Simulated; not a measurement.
The numbers below are computed, except where a source is named.
Polarisability of neutral boron, [He] 2s2 2p1, at imaginary frequency. Code: a radial shooting solver on a logarithmic mesh with Libxc functionals. Model: scalar-relativistic Kohn-Sham, LB94 model potential, spin-polarised, spherical densities, finite nucleus; open shells are filled with parallel spins first; Fermi nuclear charge, rms radius 2.406 fm. Response by self-consistent Sternheimer equations with the Hartree and adiabatic LDA kernel, the relativistic mass of each level held fixed and spin-orbit coupling left out.

| w (hartree) | alpha1(iw) (bohr^3) |
|---|---|
| 0.00266 | 21.11 |
| 0.0143 | 21.05 |
| 0.0360 | 20.74 |
| 0.0697 | 19.80 |
| 0.118 | 17.82 |
| 0.186 | 14.71 |
| 0.280 | 10.94 |
| 0.413 | 7.326 |
| 0.605 | 4.466 |
| 0.892 | 2.498 |
| 1.35 | 1.276 |
| 2.12 | 0.5829 |
| 3.59 | 0.2291 |
| 6.94 | 0.07188 |
| 17.5 | 0.01394 |

Static values: alpha1 = 21.11 bohr^3 (3.128 angstrom^3; uncoupled 33.14). C6 = 98.70, triple-dipole C9 = 1516 atomic units. One-pole (London) frequency 4 C6 / (3 alpha1^2) = 0.295 hartree, against 0.296 for minus the highest occupied eigenvalue. Recommended static value: 20.5 bohr^3 (Schwerdtfeger and Nagle, 2023 table).

Cost: the calculation behind this needed 0.2 s (wall time) on one thread (processor not recorded).
